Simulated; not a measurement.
C₄H₆BCl (`C#CB(C)CCl`). Charge 0, multiplicity 1. The geometry is a stationary point of PBE0-D4/def2-TZVP. It is one conformer, not always the lowest.

```xyz
12

C    -1.879    1.894    0.207
C    -1.024    1.047    0.106
B     0.078    0.009   -0.026
C     0.546   -0.498   -1.425
C     0.750   -0.535    1.293
Cl   -0.340   -1.954    1.528
H    -2.637    2.638    0.295
H    -0.250   -0.523   -2.170
H     1.047   -1.467   -1.387
H     1.286    0.230   -1.791
H     0.664    0.085    2.182
H     1.761   -0.924    1.188
```

(1) What is the dipole moment at B3LYP/def2-TZVPP? (Best estimate.)

(2) And with PBE, r2SCAN, ωB97M-V? (An estimate is asked.)

(3) Give the Mulliken charges with B3LYP, r2SCAN, ωB97M-V in def2-TZVPP. (Estimate.)

## Answers

(1) Computed: 1.60 D, with components (0.85, 1.33, -0.24) D in this frame, pointing from negative to positive charge.

(2) The calculation gave: PBE 1.46 D, r2SCAN 1.61 D, ωB97M-V 1.63 D.

(3) The calculation gave: 
```json
{"atom": "C1", "B3LYP": "-0.04", "r2SCAN": "-0.09", "ωB97M-V": "-0.01"}
{"atom": "C2", "B3LYP": "-0.28", "r2SCAN": "-0.23", "ωB97M-V": "-0.27"}
{"atom": "B3", "B3LYP": "0.06", "r2SCAN": "0.13", "ωB97M-V": "0.01"}
{"atom": "C4", "B3LYP": "-0.30", "r2SCAN": "-0.23", "ωB97M-V": "-0.33"}
{"atom": "C5", "B3LYP": "-0.14", "r2SCAN": "-0.08", "ωB97M-V": "-0.19"}
{"atom": "Cl6", "B3LYP": "-0.14", "r2SCAN": "-0.14", "ωB97M-V": "-0.09"}
{"atom": "H7", "B3LYP": "0.26", "r2SCAN": "0.24", "ωB97M-V": "0.24"}
{"atom": "H8", "B3LYP": "0.11", "r2SCAN": "0.08", "ωB97M-V": "0.12"}
{"atom": "H9", "B3LYP": "0.09", "r2SCAN": "0.06", "ωB97M-V": "0.10"}
{"atom": "H10", "B3LYP": "0.09", "r2SCAN": "0.07", "ωB97M-V": "0.12"}
{"atom": "H11", "B3LYP": "0.14", "r2SCAN": "0.10", "ωB97M-V": "0.15"}
{"atom": "H12", "B3LYP": "0.13", "r2SCAN": "0.10", "ωB97M-V": "0.15"}
```

B3LYP here is the variant with VWN-RPA as its local correlation; programs differ in this.

Wall-clock times of runs on this molecule (12 atoms): PBE0-D4/def2-TZVPP single point, 4.1 s; wB97M-V/def2-TZVPP single point, 16 s; PBE0-D4/def2-TZVP relaxation, 39 s. They ran on 4 threads of Arm Neoverse V1. The hosts were shared with other jobs. The program was a development build.
